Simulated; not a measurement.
Reactions of `C[Si](O)(O)O`.

Gas-phase electronic energies from the program, PBE0-D4/def2-TZVP geometries. CCSD(T)/CBS adds triple-zeta CCSD(T) − MP2 to the extrapolated MP2 energy (def2 sets, frozen cores). This one scheme is used for every species. Functionals use def2-TZVPP. Elements past krypton have def2 core potentials. For Sn, Ti outer-core shells are correlated without core-valence functions, which leaves a few kJ/mol of doubt a bond. Scalar relativity is left out up to krypton. Each species was taken in one conformer, which may not be the lowest.

| reaction | CCSD(T)/CBS(def2) (kJ/mol) |
| --- | --- |
| `C[Si](O)(O)O` + `CNC` → `CN(C)[Si](O)(O)O` + CH₄ | -66 |
| `C[Si](O)(O)O` + `N[SiH](S)Cl` → `O[Si](O)(O)S` + `C[SiH](N)Cl` | 0 |
| `C[Si](O)(O)O` + `C=N[SiH2]N` → `C[SiH](O)O` + `C=N[SiH](N)O` | 5 |
| `C[Si](O)(O)O` + `C[O][Ti]([O]C)([O]C)[O]C` → `C[O][Ti]([O]C)([O]C)[O][Si](O)(O)O` + `CC` | -190 |
| `C[Si](O)(O)O` + `[CH3][SnH2][SiH2]F` → `C[Si](O)(O)F` + `[CH3][SnH2][SiH2]O` | -5 |
| `C[Si](O)(O)O` + CH₄ → `C[Si](C)(O)O` + H₂O | 121 |
| `C[Si](O)(O)O` + `[OH][Al]([F])[Cl]` → `O[Si](O)(O)[O][Al]([F])[Cl]` + CH₄ | ? |
| `C[Si](O)(O)O` + `BOCF` → `BO[Si](C)(O)O` + `OCF` | ? |

(1) Fill in the missing values. (Estimate.)

Largest T1 diagnostic: 0.021, for `C[O][Ti]([O]C)([O]C)[O]C`.

Results:

(1) The program gave: `C[Si](O)(O)O` + `[OH][Al]([F])[Cl]` → `O[Si](O)(O)[O][Al]([F])[Cl]` + CH₄: -139.8 kJ/mol; `C[Si](O)(O)O` + `BOCF` → `BO[Si](C)(O)O` + `OCF`: -0.7 kJ/mol.

Wall times of runs on species here (3 to 24 atoms): PBE0-D4/def2-TZVPP single point (23 runs), 0.2 to 15 s each on 2 to 11 threads, plus one NVIDIA H100 GPU for 4 of the runs; PBE0-D4/def2-TZVP vibrational analysis (17 runs), 0.8 s to 3.2 min each on 2 to 4 threads, plus one NVIDIA H100 GPU for 4 of the runs. They ran on various AMD EPYC, Arm Neoverse and Intel Xeon processors (where recorded). Some hosts and some GPUs were shared with other jobs. The program was a development build.
